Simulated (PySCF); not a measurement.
Isomers of C2H2ClF. All species are isolated molecules in the gas phase. Strings in code marks are SMILES.

The vertical ionisation energy (Delta-SCF) from two functionals at the same geometries (PBE0-D4/def2-TZVP), both in PySCF: PBE-D3(BJ)/def2-TZVP and B3LYP-D3(BJ)/def2-TZVP. B3LYP has the VWN-RPA correlation part, as in Gaussian. Delta-SCF ions had no search for a lower state. 

```tsv
species	PBE-D3(BJ)/def2-TZVP (eV)
`C=C(F)Cl`	9.85
`F/C=C/Cl`	9.62
`C(/F)=C/Cl`	9.64
```

**Question.** What does B3LYP-D3(BJ)/def2-TZVP give for each?

**Answer.** 
- `C=C(F)Cl`: 10.02
- `F/C=C/Cl`: 9.81
- `C(/F)=C/Cl`: 9.83
Over these rows, drawn at random from the members with no instability flagged (it was tested for open shells, ions and some series alone), PBE minus B3LYP-D3(BJ): mean -0.18 eV, from -0.19 eV to -0.17 eV.
